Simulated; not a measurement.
# Nudged elastic band run: BF₂H₇N₂O

Input file:

```yaml
crystal:
  periodic: [false, false, false]
  atoms:
    - { symbol: B, position_ang: [-0.914326, 0.239021, -0.913579] }
    - { symbol: O, position_ang: [-1.416883, -0.13714, 0.391097] }
    - { symbol: F, position_ang: [-0.600263, -0.864576, -1.75687] }
    - { symbol: F, position_ang: [-1.751195, 1.164507, -1.589605] }
    - { symbol: H, position_ang: [0.979833, 0.313997, 0.100651] }
    - { symbol: "N", position_ang: [0.486255, 0.949126, -0.613034] }
    - { symbol: H, position_ang: [0.08705, -0.882334, 1.314243] }
    - { symbol: "N", position_ang: [1.11272, -0.895195, 1.283451] }
    - { symbol: H, position_ang: [-2.359293, -0.363181, 0.414319] }
    - { symbol: H, position_ang: [1.021536, 1.033804, -1.475411] }
    - { symbol: H, position_ang: [0.331603, 1.871902, -0.21061] }
    - { symbol: H, position_ang: [1.55015, -0.674914, 2.169405] }
    - { symbol: H, position_ang: [1.472611, -1.754817, 0.885844] }
basis:
  gaussian: { orbitals: "6-31G" }
hamiltonian:
  xc: cam_b3lyp
  dispersion: d4
neb:
  order_check: false
  images: 5
  f_tol: 0.05
  max_iterations: 60
  initial_path: linear
  final_atoms:
    - { symbol: B, position_ang: [-0.98540438, 0.47142796, -0.70235818] }
    - { symbol: O, position_ang: [-1.16037909, -0.89453261, -0.25494745] }
    - { symbol: F, position_ang: [-1.60759446, 0.7405638, -1.94961744] }
    - { symbol: F, position_ang: [-1.3490884, 1.45213136, 0.26504544] }
    - { symbol: H, position_ang: [1.01527128, 0.228428, 0.02531834] }
    - { symbol: "N", position_ang: [0.59493866, 0.62779942, -0.88049547] }
    - { symbol: H, position_ang: [0.1624895, -1.09817001, 1.13665654] }
    - { symbol: "N", position_ang: [1.02373574, -0.65192936, 1.47034896] }
    - { symbol: H, position_ang: [-2.06311602, -1.23824246, -0.33454633] }
    - { symbol: H, position_ang: [0.91032326, 0.08584417, -1.68291017] }
    - { symbol: H, position_ang: [0.83645211, 1.60876826, -1.00720931] }
    - { symbol: H, position_ang: [0.84735007, -0.02964588, 2.25069789] }
    - { symbol: H, position_ang: [1.77481972, -1.30224265, 1.66391817] }
```

Command:

```bash
$ dft run input.yaml --threads 2 --pin off --max-ram 3072MiB --backend cpu --events-out ev --progress --plain --runs-dir out
```

Output, in part (warnings, iteration lines, the closing report on the highest movable image, with atoms numbered from 0):

```
NEB end point (image 0): max|allowed force component| = 2.516e-2 eV/Å (the criterion of neb.relax_end_points is 1.000e-2)
NEB end point (image 6): max|allowed force component| = 1.788e-2 eV/Å (the criterion of neb.relax_end_points is 1.000e-2)
NEB iter   1: max|band force component| = 2.248e1 eV/Å  barrier→ = 7.0611 eV  barrier← = 7.0616 eV  Δτ_max = 0.1996 Å  (170 SCF iters)
NEB iter   2: max|band force component| = 6.028e0 eV/Å  barrier→ = 0.9717 eV  barrier← = 0.9722 eV  Δτ_max = 0.1238 Å  (146 SCF iters)
NEB iter   3: max|band force component| = 2.685e0 eV/Å  barrier→ = 0.2626 eV  barrier← = 0.2630 eV  Δτ_max = 0.2000 Å  (135 SCF iters)
NEB iter   4: max|band force component| = 5.870e-1 eV/Å  barrier→ = 0.0980 eV  barrier← = 0.0984 eV  Δτ_max = 0.1413 Å  (136 SCF iters)
NEB iter   5: max|band force component| = 2.498e-1 eV/Å  barrier→ = 0.0443 eV  barrier← = 0.0448 eV  CI = image 3  Δτ_max = 0.0281 Å  (130 SCF iters)
NEB iter   6: max|band force component| = 1.701e-1 eV/Å  barrier→ = 0.0390 eV  barrier← = 0.0394 eV  CI = image 3  Δτ_max = 0.0109 Å  (115 SCF iters)
NEB iter   7: max|band force component| = 6.471e-2 eV/Å  barrier→ = 0.0373 eV  barrier← = 0.0378 eV  CI = image 3  Δτ_max = 0.0079 Å  (113 SCF iters)
NEB iter   8: max|band force component| = 1.759e-2 eV/Å  barrier→ = 0.0370 eV  barrier← = 0.0375 eV  CI = image 3  Δτ_max = 0.0000 Å  (232 SCF iters)
Total energy: -11250.57473394 eV, -413.4509955589 hartree
Atom 0 at    -0.975662     0.310562    -0.951773 Å, force     0.000866     0.007970    -0.008442 eV/Å
Atom 1 at    -1.282649    -0.597918     0.132140 Å, force     0.000698    -0.008484     0.009720 eV/Å
Atom 2 at    -1.063505    -0.293208    -2.238291 Å, force    -0.004102     0.001829    -0.000551 eV/Å
Atom 3 at    -1.737731     1.512859    -0.916438 Å, force    -0.001184    -0.001294    -0.001114 eV/Å
Atom 4 at     0.952985     0.268203     0.132227 Å, force     0.001330    -0.004940     0.006627 eV/Å
Atom 5 at     0.561901     0.739619    -0.752683 Å, force     0.003869     0.004155    -0.001444 eV/Å
Atom 6 at     0.091538    -0.904004     1.317613 Å, force    -0.000496    -0.003582     0.005017 eV/Å
Atom 7 at     1.070978    -0.670730     1.526995 Å, force     0.015039     0.006368     0.000836 eV/Å
Atom 8 at    -2.189494    -0.940219     0.125899 Å, force    -0.000176    -0.000152    -0.001729 eV/Å
Atom 9 at     1.086469     0.448685    -1.576848 Å, force     0.001368    -0.002998     0.000322 eV/Å
Atom 10 at     0.603913     1.754612    -0.668339 Å, force    -0.001049     0.001256    -0.000676 eV/Å
Atom 11 at     1.186418    -0.161340     2.394648 Å, force    -0.009657     0.004452    -0.001089 eV/Å
Atom 12 at     1.694638    -1.466921     1.474753 Å, force    -0.006507    -0.004579    -0.007478 eV/Å
Dipole moment:     0.926977    -0.150828     0.689286 e Å
```

It converged. Another band between the same ends (5 images) ends at a top of the same energy, where a vibrational analysis finds 1 clearly imaginary mode. Limits of this set-up: no polarisation functions.

Final band:

```
image  path coordinate (Å)  energy (kJ/mol)
    0                 0.00              0.0
    1                 0.66              0.9
    2                 1.31              2.7
    3                 1.97              3.6
    4                 2.65              2.4
    5                 3.33              0.5
    6                 4.02              0.0
```

The run took 75 s on 2 threads of Intel(R) Xeon(R) Platinum 8488C (Sapphire Rapids), with other jobs on the host, peak memory 0.21 GiB.
